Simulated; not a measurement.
Isolated molecules relaxed with PBE0-D4/def2-TZVP; ΔE leaves out vibrations. CCSD(T)/CBS is the MP2 limit (def2-TZVPP, def2-QZVPP) plus CCSD(T) − MP2 in def2-TZVPP, frozen cores. This one scheme is used for every species. Functionals use def2-TZVPP. One conformer a species, not always the lowest.

Reaction (formal exchange of groups at the Si–N bond): `C[SiH](N)BF` + BH₃ → `B[SiH](C)BF` + NH₃

Q: Is it downhill or uphill in electronic energy at CCSD(T)/CBS, and by how much? (Estimate.)

A: the program gave: Uphill: ΔE = +12.9 kcal/mol.

Q: What do these levels give: r2SCAN-D4, B2PLYP, PBE0, CCSD(T)/def2-TZVPP, HF/CBS(def2), CCSD/CBS(def2)? (Estimate.)

A: The calculation gave: r2SCAN-D4 10.5, B2PLYP 13.8, PBE0 9.9, CCSD(T)/def2-TZVPP 12.7, HF/CBS(def2) 18.5, CCSD/CBS(def2) 13.6 kcal/mol.

Largest T1 diagnostic among the species: 0.014.

From PBE to PBE0 (25 % exact exchange), in def2-TZVPP and without D4, ΔE moves by +2.4 kcal/mol. In def2-TZVPP, CCSD(T) changes the Hartree–Fock value by −5.5 kcal/mol (the triples alone add −0.8 kcal/mol) and MP2 changes it by −3.4 kcal/mol.

Wall-clock times of runs on species here (4 to 12 atoms): PBE0-D4/def2-TZVPP single point (4 runs), 0.45 to 3.4 s each; CCSD(T)/def2-TZVPP single point (4 runs), 0.85 s to 3.6 min each. They ran on 2 to 4 threads of AMD EPYC 7R13 or Arm Neoverse V1 (where recorded). Some hosts were shared, and the program was a development build.
